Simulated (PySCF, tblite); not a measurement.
Isomers of C2H9NSSi, one GFN2-xTB conformer each. Single-point energies are computed at PBE0/pcSseg-1 (PySCF, gas phase, no added dispersion term), electronic only.

Question: Rank them by PBE0/pcSseg-1 energy, lowest first (kcal/mol).
A. `[CH3:1][CH2:2][NH:3][SiH2:4][SH:5]` with C1–C2–N3–Si4 -145°, C2–N3–Si4–S5 176°, N3–Si4–S5–H -58°
B. `[CH3:1][N:2]([CH3:3])[SiH2:4][SH:5]` with C1–N2–Si4–S5 -172°, N2–Si4–S5–H 166°

Answer: A (0.0), B (10.3).

As drawn, the lower has an N–H bond, which the higher lacks. GFN2-xTB itself gives, in the same order: 0.0, 1.1. Both levels put the same isomer lowest.

Question: Which frontier levels, dipoles and rotational constants go with these structures?

Answer: 
```json
{"SMILES": "CCN[SiH2]S", "HOMO (eV, PBE0/pcSseg-1)": "-6.99", "LUMO (eV)": "0.49", "dipole (D)": "2.54", "A, B, C (MHz)": "8481, 1220, 1116"}
{"SMILES": "CN(C)[SiH2]S", "HOMO (eV, PBE0/pcSseg-1)": "-6.53", "LUMO (eV)": "0.47", "dipole (D)": "1.72", "A, B, C (MHz)": "5900, 1841, 1470"}
```

Question: What happens when harmonic zero-point energies from GFN2-xTB frequencies are added?

Answer: 
```json
{"SMILES": "CCN[SiH2]S", "ZPE (kcal/mol)": "66.9", "electronic (kcal/mol)": "0.0", "with ZPE (kcal/mol)": "0.0"}
{"SMILES": "CN(C)[SiH2]S", "ZPE (kcal/mol)": "66.7", "electronic (kcal/mol)": "10.3", "with ZPE (kcal/mol)": "10.1"}
```

The zero-point energies span 0.2 kcal/mol. The order is unchanged.

Wall-clock times with 14 atoms in the input: PBE0/pcSseg-1 NMR shielding in PySCF (2 runs), 27 to 37 s each. They ran on one thread of Arm Neoverse N1 or Intel Xeon at 2.5 GHz. The times give a sense of scale. The hosts were shared with other jobs, which can slow a run.
